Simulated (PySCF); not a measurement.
## Correlation energy of Zn⁺ (zinc, charge +1)

[Ar] 3d10 4p1, 2P determinant (an excited configuration). All numbers are calculated (PySCF 2.14, the non-relativistic Hamiltonian (point nucleus), in def2-TZVPPD (6s6p4d2f1g, 67 functions)). Frozen: [Ne]; 19 electrons correlated.

```csv
level,correlation energy (mhartree)
CCSD,-684.91
(T),-12.28
CCSD(T),-697.19
```

Diagnostics: T1 = 0.010, D1 = 0.0337, largest double amplitude 0.019.

Cost of the coupled-cluster step: about 40 core-seconds, for 19 correlated electrons.

Iterations:

```
CC2 = 0
CCSD nocc = (np.int64(10), np.int64(9)), nmo = (62, 62)
frozen orbitals [[0, 1, 2, 3, 4], [0, 1, 2, 3, 4]]
max_cycle = 100
direct = 0
conv_tol = 1e-08
conv_tol_normt = 1e-06
diis_space = 8
diis_start_cycle = 0
Init t2, MP2 energy = -0.757805523156947
Init E_corr(UCCSD) = -0.757805523157702
cycle = 1  E_corr(UCCSD) = -0.654243754114404  dE = 0.103561769  norm(t1,t2) = 0.103359
cycle = 2  E_corr(UCCSD) = -0.694041161829611  dE = -0.0397974077  norm(t1,t2) = 0.0480435
cycle = 3  E_corr(UCCSD) = -0.685188232897861  dE = 0.00885292893  norm(t1,t2) = 0.0281884
cycle = 4  E_corr(UCCSD) = -0.684274857910648  dE = 0.000913374987  norm(t1,t2) = 0.0041923
cycle = 5  E_corr(UCCSD) = -0.684883716910934  dE = -0.000608859  norm(t1,t2) = 0.00152618
cycle = 6  E_corr(UCCSD) = -0.684953679095719  dE = -6.99621848e-05  norm(t1,t2) = 0.000388429
cycle = 7  E_corr(UCCSD) = -0.684909799557716  dE = 4.3879538e-05  norm(t1,t2) = 0.000151346
cycle = 8  E_corr(UCCSD) = -0.684908686830418  dE = 1.1127273e-06  norm(t1,t2) = 7.51256e-05
cycle = 9  E_corr(UCCSD) = -0.684915279420369  dE = -6.59258995e-06  norm(t1,t2) = 3.4149e-05
cycle = 10  E_corr(UCCSD) = -0.684915231833217  dE = 4.75871527e-08  norm(t1,t2) = 1.74739e-05
cycle = 11  E_corr(UCCSD) = -0.684914990917863  dE = 2.40915353e-07  norm(t1,t2) = 6.71485e-06
cycle = 12  E_corr(UCCSD) = -0.684914914806112  dE = 7.61117516e-08  norm(t1,t2) = 2.1018e-06
cycle = 13  E_corr(UCCSD) = -0.684914891868706  dE = 2.29374052e-08  norm(t1,t2) = 7.53791e-07
cycle = 14  E_corr(UCCSD) = -0.684914925309926  dE = -3.34412196e-08  norm(t1,t2) = 4.2462e-07
cycle = 15  E_corr(UCCSD) = -0.684914936105115  dE = -1.07951892e-08  norm(t1,t2) = 2.25747e-07
cycle = 16  E_corr(UCCSD) = -0.684914929643065  dE = 6.46205056e-09  norm(t1,t2) = 9.75681e-08
UCCSD converged
E(UCCSD) = -1778.010944110599  E_corr = -0.6849149296430646
UCCSD(T) correction = -0.0122756019497607
```

This basis was not built for core-valence correlation, so the inner-shell part is incomplete.
